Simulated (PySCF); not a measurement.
Mean polarisability (bohr³) of eight compounds of closed-shell metals: PBE beside PBE0, computed with PySCF for isolated molecules in the bases named; differences from unrounded values. The eight are the first of their class met in an unordered collection, after screening for sound electronic states; none was chosen by its value. Each molecule has one DFT geometry for both levels.

```csv
molecule,basis,PBE0
"C₂H₆MgS, SMILES [S](C)[Mg][CH3]",def2-TZVP,74.2
"Al(H)(Cl)(Et) (C₂H₆AlCl), SMILES C[CH2][AlH][Cl]",def2-TZVP,62.1
"Al(F)2(OSiH3) (AlF₂H₃OSi), SMILES [F][Al]([F])[O][SiH3]",def2-TZVP,46.6
"Al(AsH2)(F)(OH) (AlAsFH₃O), SMILES [AsH2][Al]([F])[OH]",def2-TZVP,59.1
"Ga(F)2(OH)(SH2) (F₂GaH₃OS), SMILES S.[Ga]([F])([OH])[F] (of its parts, which are bonded in the computed structure), neutral, multiplicity 1",def2-TZVP,47.2
"Ga(H)2(Me)(OH2) (CH₇GaO), SMILES O.[CH3][GaH2] (of its parts, which are bonded in the computed structure), neutral, multiplicity 1",def2-TZVPD,55.7
"Ga(H)(Br)(OMe) (CH₄BrGaO), SMILES C[O][GaH][Br]",def2-TZVP,62.8
"Al(F)(Br)(vinyl) (C2H3AlBrF), SMILES C=[CH][Al]([F])[Br]",def2-TZVP,64.4
```

Estimate the PBE values and say how PBE differs from PBE0 over the set. (The exact figures need the calculation; the answer reports its results.)


```json
[
 {"molecule": "C₂H₆MgS, SMILES [S](C)[Mg][CH3]", "PBE": "78.3", "difference": "4.1"},
 {"molecule": "Al(H)(Cl)(Et) (C₂H₆AlCl), SMILES C[CH2][AlH][Cl]", "PBE": "64.7", "difference": "2.5"},
 {"molecule": "Al(F)2(OSiH3) (AlF₂H₃OSi), SMILES [F][Al]([F])[O][SiH3]", "PBE": "49.8", "difference": "3.1"},
 {"molecule": "Al(AsH2)(F)(OH) (AlAsFH₃O), SMILES [AsH2][Al]([F])[OH]", "PBE": "61.7", "difference": "2.7"},
 {"molecule": "Ga(F)2(OH)(SH2) (F₂GaH₃OS), SMILES S.[Ga]([F])([OH])[F] (of its parts, which are bonded in the computed structure), neutral, multiplicity 1", "PBE": "50.3", "difference": "3.0"},
 {"molecule": "Ga(H)2(Me)(OH2) (CH₇GaO), SMILES O.[CH3][GaH2] (of its parts, which are bonded in the computed structure), neutral, multiplicity 1", "PBE": "58.8", "difference": "3.1"},
 {"molecule": "Ga(H)(Br)(OMe) (CH₄BrGaO), SMILES C[O][GaH][Br]", "PBE": "66.2", "difference": "3.3"},
 {"molecule": "Al(F)(Br)(vinyl) (C2H3AlBrF), SMILES C=[CH][Al]([F])[Br]", "PBE": "67.1", "difference": "2.7"}
]
```
PBE lies below PBE0 in 0 and above it in 8 of the eight; the mean signed difference is 3.1 and the largest 4.1 bohr³.
